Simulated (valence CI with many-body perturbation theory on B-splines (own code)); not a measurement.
## Mc XI: E2, M1 decay

Method: relativistic CI+MBPT: five valence electrons over a frozen Dirac-Fock core [Rn] 5f14, a basis of 7 s, 7 p, 8 d, 6 f, 4 g, 1 h functions for each j, with the one-electron correlation potential Σ1 (screened to all orders), the two-electron term Σ2, the three-electron term Σ3, Breit, model QED; selected single and double excitations, second order for the rest, scaled by the run's own slope (own B-spline code, finite nucleus).

No measured spectrum was set against this ion. As an estimate, terms of the open shell hold to 2 to 4 % of their energy, and close levels can change places. Core correlation moves these levels by up to 15000 cm⁻¹, and in measured spectra 5 to 20 % of such shifts remained as error; rates that hang on mixing are uncertain with them. Among the levels kept, up to 780 cm⁻¹ of a level comes from second order outside the variational space, and about a tenth of that is noise between levels of different J, which matters for small intervals. Only levels of the ground parity were solved; by the run's estimate the other parity begins above the list, which can be wrong where configurations are misplaced. The start configuration was taken from a lighter ion of the sequence.

Lines 51 to 100 of 120 in falling wavelength, among levels below 223840 cm⁻¹, chosen from the decays that carry over 1 % of a level's rate. Wavelengths and rates use the calculated energies, so an error of 2000 cm⁻¹ moves a line at 198.9 nm by 4 % and its rate by three times that or more. Electric multipoles are in the length gauge, E1 and E2 with the static RPA response of the core. S is in atomic units (e²a₀⁴ for E2 and M2, e²a₀⁶ for E3), for M1 in squared Bohr magnetons. Weak lines are less certain than strong ones. Lines between different terms over intervals too small for the method are left out, as are lines whose strength nearly cancels.

Levels are named by their leading jj configuration (3d3/2^4 stands for four electrons in 3d with j = 3/2), which in mixed levels can hold well under half, so a name can repeat and another be missing. Letters in brackets count levels of one name in rising energy.

```tsv
λ vac (nm)	Upper	Lower	Type	A (s⁻¹)	S (a.u.)
198.9	(6d3/2^3 6d5/2^2) J=7/2 [a]	(6d3/2^4 6d5/2) J=5/2	M1	1.06e+03	2.48e+00
194.6	(6d3/2^2 6d5/2^3) J=3/2 [b]	(6d3/2^3 6d5/2^2) J=7/2 [b]	E2	1.91e+01	1.91e+00
194.6	(6d3/2^3 6d5/2^2) J=3/2 [a]	(6d3/2^4 6d5/2) J=5/2	M1	2.56e+03	2.79e+00
194.3	(6d3/2^2 6d5/2^3) J=13/2	(6d3/2^3 6d5/2^2) J=11/2	M1	3.75e+02	1.43e+00
189.7	(6d3/2^2 6d5/2^3) J=3/2 [a]	(6d3/2^3 6d5/2^2) J=3/2 [a]	M1	2.20e+03	2.22e+00
187.1	(6d3/2^2 6d5/2^3) J=5/2 [b]	(6d3/2^3 6d5/2^2) J=3/2 [a]	M1	3.81e+02	5.54e-01
185.5	(6d3/2^2 6d5/2^3) J=7/2 [b]	(6d3/2^3 6d5/2^2) J=5/2 [b]	M1	2.49e+01	4.72e-02
184.3	(6d3/2 6d5/2^4) J=5/2 [b]	(6d3/2^2 6d5/2^3) J=7/2 [a]	M1	3.33e+02	4.63e-01
183.2	(6d3/2^2 6d5/2^3) J=5/2 [b]	(6d3/2^3 6d5/2^2) J=7/2 [a]	M1	7.91e+02	1.08e+00
180.0	(6d3/2^2 6d5/2^3) J=5/2 [c]	(6d3/2^3 6d5/2^2) J=5/2 [b]	M1	8.60e+01	1.12e-01
179.8	(6d3/2^2 6d5/2^3) J=9/2 [b]	(6d3/2^3 6d5/2^2) J=9/2	M1	1.99e+03	4.30e+00
179.7	(6d3/2^2 6d5/2^3) J=7/2 [b]	(6d3/2^3 6d5/2^2) J=9/2	M1	6.05e+02	1.04e+00
178.7	(6d3/2^2 6d5/2^3) J=3/2 [b]	(6d3/2^3 6d5/2^2) J=1/2	M1	2.66e+02	2.26e-01
176.2	(6d3/2^2 6d5/2^3) J=7/2 [c]	(6d3/2^3 6d5/2^2) J=7/2 [b]	M1	8.29e+02	1.34e+00
174.3	(6d3/2 6d5/2^4) J=5/2 [a]	(6d3/2^2 6d5/2^3) J=5/2 [a]	M1	2.72e+03	3.21e+00
173.8	(6d3/2^3 6d5/2^2) J=9/2	(6d3/2^4 6d5/2) J=5/2	E2	4.10e+00	5.82e-01
173.4	(6d3/2^2 6d5/2^3) J=3/2 [b]	(6d3/2^3 6d5/2^2) J=5/2 [b]	M1	4.68e+02	3.62e-01
171.2	(6d3/2^2 6d5/2^3) J=7/2 [a]	(6d3/2^3 6d5/2^2) J=5/2 [a]	M1	6.04e+02	9.00e-01
169.1	(6d3/2^2 6d5/2^3) J=9/2 [b]	(6d3/2^3 6d5/2^2) J=11/2	M1	6.44e+02	1.15e+00
168.7	(6d3/2^3 6d5/2^2) J=5/2 [b]	(6d3/2^4 6d5/2) J=5/2	M1	3.79e+01	4.05e-02
168.7	(6d3/2^3 6d5/2^2) J=5/2 [b]	(6d3/2^4 6d5/2) J=5/2	E2	2.22e+01	1.62e+00
167.2	(6d3/2^2 6d5/2^3) J=1/2 [b]	(6d3/2^3 6d5/2^2) J=1/2	M1	1.06e+03	3.69e-01
160.0	(6d3/2 6d5/2^4) J=5/2 [b]	(6d3/2^2 6d5/2^3) J=5/2 [a]	M1	3.72e+03	3.39e+00
159.1	(6d3/2^2 6d5/2^3) J=9/2 [b]	(6d3/2^3 6d5/2^2) J=7/2 [a]	M1	6.41e+02	9.57e-01
159.0	(6d3/2^2 6d5/2^3) J=7/2 [b]	(6d3/2^3 6d5/2^2) J=7/2 [a]	M1	3.24e+01	3.86e-02
158.6	(6d3/2^2 6d5/2^3) J=7/2 [c]	(6d3/2^3 6d5/2^2) J=5/2 [b]	M1	4.03e+02	4.76e-01
157.6	(6d3/2^2 6d5/2^3) J=5/2 [c]	(6d3/2^3 6d5/2^2) J=3/2 [a]	M1	5.07e+02	4.42e-01
155.6	(6d3/2^2 6d5/2^3) J=3/2 [c]	(6d3/2^3 6d5/2^2) J=3/2 [b]	M1	4.33e+02	2.42e-01
154.9	(6d3/2^2 6d5/2^3) J=5/2 [c]	(6d3/2^3 6d5/2^2) J=7/2 [a]	M1	1.40e+03	1.16e+00
154.3	(6d3/2^2 6d5/2^3) J=7/2 [c]	(6d3/2^3 6d5/2^2) J=9/2	M1	6.44e+02	7.02e-01
153.3	(6d3/2 6d5/2^4) J=5/2 [a]	(6d3/2^3 6d5/2^2) J=3/2 [b]	M1	3.68e+02	2.95e-01
152.6	(6d3/2^2 6d5/2^3) J=3/2 [b]	(6d3/2^3 6d5/2^2) J=3/2 [a]	M1	5.88e+02	3.09e-01
152.5	(6d3/2^3 6d5/2^2) J=7/2 [b]	(6d3/2^4 6d5/2) J=5/2	M1	4.61e+01	4.85e-02
152.2	(6d3/2^2 6d5/2^3) J=9/2 [c]	(6d3/2^3 6d5/2^2) J=7/2 [b]	M1	7.73e+02	1.01e+00
149.4	(6d3/2^2 6d5/2^3) J=3/2 [a]	(6d3/2^3 6d5/2^2) J=5/2 [a]	M1	1.61e+03	7.94e-01
144.1	(6d3/2^2 6d5/2^3) J=1/2 [b]	(6d3/2^3 6d5/2^2) J=3/2 [a]	M1	1.66e+03	3.68e-01
142.2	(6d3/2 6d5/2^4) J=5/2 [b]	(6d3/2^3 6d5/2^2) J=3/2 [b]	M1	3.89e+02	2.49e-01
135.6	(6d3/2^2 6d5/2^3) J=9/2 [c]	(6d3/2^3 6d5/2^2) J=9/2	E2	2.06e+01	8.45e-01
131.5	(6d3/2^2 6d5/2^3) J=7/2 [b]	(6d3/2^3 6d5/2^2) J=5/2 [a]	M1	1.61e+01	1.09e-02
129.4	(6d3/2^2 6d5/2^3) J=9/2 [c]	(6d3/2^3 6d5/2^2) J=11/2	M1	2.18e+02	1.75e-01
127.9	(6d3/2^2 6d5/2^3) J=3/2 [c]	(6d3/2^3 6d5/2^2) J=7/2 [b]	E2	7.58e+01	9.26e-01
126.3	(6d3/2 6d5/2^4) J=5/2 [a]	(6d3/2^3 6d5/2^2) J=7/2 [b]	M1	1.30e+02	5.81e-02
125.8	(6d3/2^3 6d5/2^2) J=3/2 [b]	(6d3/2^4 6d5/2) J=5/2	M1	2.95e+02	8.72e-02
125.8	(6d3/2^3 6d5/2^2) J=3/2 [b]	(6d3/2^4 6d5/2) J=5/2	E2	3.11e+01	3.50e-01
125.3	(6d3/2^2 6d5/2^3) J=3/2 [b]	(6d3/2^3 6d5/2^2) J=5/2 [a]	M1	1.26e+02	3.67e-02
123.5	(6d3/2^2 6d5/2^3) J=9/2 [c]	(6d3/2^3 6d5/2^2) J=7/2 [a]	M1	7.58e+01	5.29e-02
120.8	(6d3/2^2 6d5/2^3) J=3/2 [c]	(6d3/2^3 6d5/2^2) J=1/2	M1	3.80e+02	9.95e-02
118.7	(6d3/2 6d5/2^4) J=5/2 [b]	(6d3/2^3 6d5/2^2) J=7/2 [b]	M1	9.05e+01	3.36e-02
118.4	(6d3/2^2 6d5/2^3) J=3/2 [c]	(6d3/2^3 6d5/2^2) J=5/2 [b]	M1	2.16e+02	5.32e-02
117.4	(6d3/2^2 6d5/2^3) J=7/2 [c]	(6d3/2^3 6d5/2^2) J=5/2 [a]	M1	2.14e+01	1.03e-02
```

Run time: the calculation behind this took 11 min (wall time) on one thread of Intel Xeon at 2.3 GHz. The host was shared with other jobs.
